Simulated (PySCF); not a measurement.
**Ra: ionisation energy**

Ra [Rn] 7s2 (1S) → Ra⁺ [Rn] 7s1 (2S), as a difference of total energies. All numbers are calculated (PySCF 2.14, scalar relativity by spin-free X2C-1e, in aug-cc-pwCVTZ-X2C with one added diffuse shell each of s, p, d, f type (13s12p10d6f, 141 functions)). Correlated levels: valence: [Rn] frozen. The calculations carry no spin-orbit coupling.

```json
{"method": "UHF", "ionisation energy (eV)": "4.327", "error (eV)": "-0.951"}
{"method": "MP2 (valence)", "ionisation energy (eV)": "4.763", "error (eV)": "-0.515"}
{"method": "SCS-MP2 (valence)", "ionisation energy (eV)": "4.850", "error (eV)": "-0.428"}
{"method": "CCSD (valence)", "ionisation energy (eV)": "4.905", "error (eV)": "-0.373"}
```

Reference: 5.278 eV (measured; NIST Atomic Spectra Database, ionization energies).

With two correlated electrons CCSD is exact in that space.
